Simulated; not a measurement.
Ideal-gas functions of CH4BClOSi, SMILES `O[SiH]1CB1Cl` at 600 K and 1 bar, from a frequency run at PBE0-D4/def2-TZVP.

Molar mass 106.39 g/mol, point group C1 (symmetry number 1), electronic degeneracy 1, moments of inertia 80.133, 297.682, 351.183 u Å². Harmonic wavenumbers (cm⁻¹, unscaled): 108, 202, 240, 276, 279, 413, 505, 570, 650, 689, 783, 849, 872, 939, 1018, 1239, 1418, 2229, 3085, 3166, 3915.

Use S(trans) = R[1.5 ln M + 2.5 ln T − 1.1517]; rotational temperatures θ = 24.2544 K / I; S(rot) = R[ln(√π/σ · √(T³/θAθBθC)) + 1.5]; for each mode x = 1.438777 ν̃/T, S = R[x/(eˣ − 1) − ln(1 − e⁻ˣ)] and H = RT x/(eˣ − 1); 1 cm⁻¹ = 0.0119627 kJ/mol; R = 8.31446 J/(mol·K).

Question: By hand: the entropy, in J/(mol·K).

Answer: Translation 181.6. Rotation: θ = 0.3027, 0.0815, 0.0691 K, giving 123.5. Vibration, mode by mode: 19.57, 14.42, 13.02, 11.90, 11.81, 8.73, 7.21, 6.33, 5.42, 5.03, 4.20, 3.71, 3.55, 3.13, 2.69, 1.77, 1.26, 0.25, 0.04, 0.04, 0.01, in all 124.1. Electronic 0.0. Sum 429.2 J/(mol·K).

Question: By hand: H − E and G − E in kJ/mol, counted from the electronic energy.

Answer: Zero-point energy ½ × 23445 × 0.0119627 = 140.2; thermal vibration 39.5; translation, rotation and pV give 4 RT = 20.0. H − E = 199.7 kJ/mol, and G − E = 199.7 − 600 × 429.2/1000 = -57.8 kJ/mol.

Vibration gives 29 % of the entropy, 19.6 J/(mol·K) of it from the mode under 150 cm⁻¹: soft modes count most, and the harmonic formula is weakest for them. The sum counts one conformer and one mirror image; others add a mixing term.

Wall-clock times of runs on this molecule (9 atoms): PBE0-D4/def2-TZVP relaxation, 17 s; PBE0-D4/def2-TZVP vibrational analysis, 1.8 min. They ran on 4 threads of Intel Xeon Platinum 8581C (where recorded). Some hosts were shared with other jobs. The program was a development build.
